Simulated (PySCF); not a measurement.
## FrP: from constants to spectrum

UHF-CCSD(T) constants of FrP, ³Σ⁻ (triplet), unpaired electrons π ↑↑ (PySCF, spin-free X2C with a Gaussian nucleus, basis sets Fr cc-pVTZ-X2C, P cc-pVTZ-DK; masses 223.0197 and 30.9738 u):

```
ωe           : 155.0 cm⁻¹
ωexe         : 0.616 cm⁻¹
Be           : 0.055116 cm⁻¹
αe           : 0.000291 cm⁻¹
De to Fr + P : 1.00 eV
```

Question: What force constant and bond length do these constants imply?

Answer: Reduced mass μred = 27.197 u; k = 5.8918×10⁻⁷·μred·ωe² (u, cm⁻¹, mdyn/Å) = 0.385 mdyn/Å; Re = √(16.8576/(μred·Be)) (u, cm⁻¹, Å) = 3.354 Å.

Question: Estimate the centrifugal constant D from the Kratzer relation and find the Dunham coefficient a1.

Answer: D = 4Be³/ωe² = 2.79e-08 cm⁻¹; a1 = −1 − αeωe/(6Be²) = -3.47.

Correlated steps freeze 39 core orbitals. Spin–orbit coupling is left out, which matters for elements this heavy, above all for dissociation energies. The state is the lowest determinant that a PBE0 search found; another state may lie lower at other levels.
